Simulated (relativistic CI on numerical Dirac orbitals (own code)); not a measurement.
**Slater and spin-orbit integrals, Es XC**

Method of calculation: Dirac-Coulomb-Breit CI, orbitals from a KLI potential per configuration, a model potential for QED, unscaled Slater integrals (own radial code, finite nucleus).

Slater integrals F^k, G^k are unscaled and averaged over j, outside the closed core 1s2; ζ comes from projecting the Hamiltonian with its Breit term on Σ l·s of the shell.

- 2s2 2p5 3s: ζ(2p) = 3.0412e+07, G^1(2p,3s) = 226230 cm⁻¹; <r>(2p) = 0.04667, <r^2>(2p) = 0.00271, <r>(3s) = 0.1213, <r^2>(3s) = 0.01697 (bohr units).
- 2s2 2p5 3p: ζ(2p) = 3.0414e+07, F^2(2p,3p) = 570470, G^0(2p,3p) = 246760, G^2(2p,3p) = 254440, ζ(3p) = 8.5915e+06 cm⁻¹; <r>(2p) = 0.04669, <r^2>(2p) = 0.002712, <r>(3p) = 0.1228, <r^2>(3p) = 0.01763 (bohr units).
- 2s2 2p5 3d: ζ(2p) = 3.0439e+07, F^2(2p,3d) = 693370, G^1(2p,3d) = 637890, G^3(2p,3d) = 367760, ζ(3d) = 1.0761e+06 cm⁻¹; <r>(2p) = 0.04668, <r^2>(2p) = 0.002711, <r>(3d) = 0.1107, <r^2>(3d) = 0.01412 (bohr units).

Averages of the first 10 configurations, taken without configuration mixing, which lowers the lowest level and can move excited configurations by several eV; other configurations of the list can lie among them:

| Configuration | Parity | States | Average energy above the lowest level (eV) |
| --- | --- | --- | --- |
| 2s2 2p6 | even | 1 | 1.9 |
| 2s2 2p5 3s | odd | 12 | 16645.5 |
| 2s2 2p5 3p | even | 36 | 17952.8 |
| 2s2 2p5 3d | odd | 60 | 18923.5 |
| 2s 2p6 3s | even | 4 | 21213.4 |
| 2s 2p6 3p | odd | 12 | 22510.2 |
| 2s 2p6 3d | even | 20 | 23481.6 |
| 2s2 2p5 4s | odd | 12 | 23527.0 |
| 2s2 2p5 4p | even | 36 | 24061.7 |
| 2s2 2p5 4d | odd | 60 | 24456.4 |

The run behind this took 0.57 s on one thread (processor not recorded).
